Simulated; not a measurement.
Species: La8+. Configuration: [Kr] 4d10 5s2 5p(1/2: 1, 3/2: 0).

Method: Dirac Kohn-Sham, PBE, spin-unpolarised, spherical densities, finite nucleus; Fermi nuclear charge, rms radius 4.855 fm; computed with a radial shooting solver on a logarithmic mesh with Libxc functionals.

Energy parts (hartree):
total: -8481.7802
kinetic: 9077.3305
electron-nucleus: -20446.0624
Hartree: 3087.4829
exchange-correlation: -200.5313

Orbitals (lengths in bohr, moments of r in powers of bohr):
| orbital | occ. | eigenvalue (hartree) | <1/r> | <r> | <r^4> |
|---|---|---|---|---|---|
| 1s1/2 | 2 | -1426.733 | 62.01 | 0.02507 | 1.918e-06 |
| 2s1/2 | 2 | -230.3164 | 14.59 | 0.1070 | 0.0003177 |
| 2p1/2 | 2 | -217.4504 | 14.57 | 0.08990 | 0.0002004 |
| 2p3/2 | 4 | -202.2655 | 13.25 | 0.09600 | 0.0002479 |
| 3s1/2 | 2 | -52.29658 | 5.256 | 0.2847 | 0.01306 |
| 3p1/2 | 2 | -46.86985 | 5.168 | 0.2746 | 0.01221 |
| 3p3/2 | 4 | -43.90820 | 4.839 | 0.2866 | 0.01434 |
| 3d3/2 | 4 | -34.40135 | 4.702 | 0.2576 | 0.01110 |
| 3d5/2 | 6 | -33.76750 | 4.618 | 0.2614 | 0.01167 |
| 4s1/2 | 2 | -13.56666 | 2.178 | 0.6521 | 0.3332 |
| 4p1/2 | 2 | -11.56355 | 2.077 | 0.6715 | 0.3902 |
| 4p3/2 | 4 | -10.92753 | 1.971 | 0.6977 | 0.4535 |
| 4d3/2 | 4 | -7.63247 | 1.762 | 0.7513 | 0.6772 |
| 4d5/2 | 6 | -7.52032 | 1.736 | 0.7602 | 0.7086 |
| 5s1/2 | 2 | -4.79573 | 0.9484 | 1.419 | 6.963 |
| 5p1/2 | 1 | -4.15538 | 0.8787 | 1.520 | 9.302 |
| 5p3/2 | 0 | -4.01961 | 0.8466 | 1.567 | 10.47 |

The highest occupied level is 5p1/2 at -113.07 eV. For comparison, the ionisation energy in NIST's Atomic Spectra Database is 119 eV (theoretical). In exact Kohn-Sham theory the highest level is minus the ionisation energy, but local and semilocal functionals leave it too shallow, through self-interaction and a potential that decays too fast; potentials with the right tail come closer. Summed over all electrons, <r^2> = 19.50 bohr^2, which gives a Langevin (diamagnetic) susceptibility term of -15.4 x 10^-6 cm^3/mol. The electron density at the nucleus is 3.518e+05 e/bohr^3. The density falls to 0.001 e/bohr^3 at r = 2.75 bohr.

Beside tabulated values, note that spin-unpolarised runs miss the spin-polarisation part of the exchange energy of open shells.

The run behind this took 0.17 s on one thread (processor not recorded).
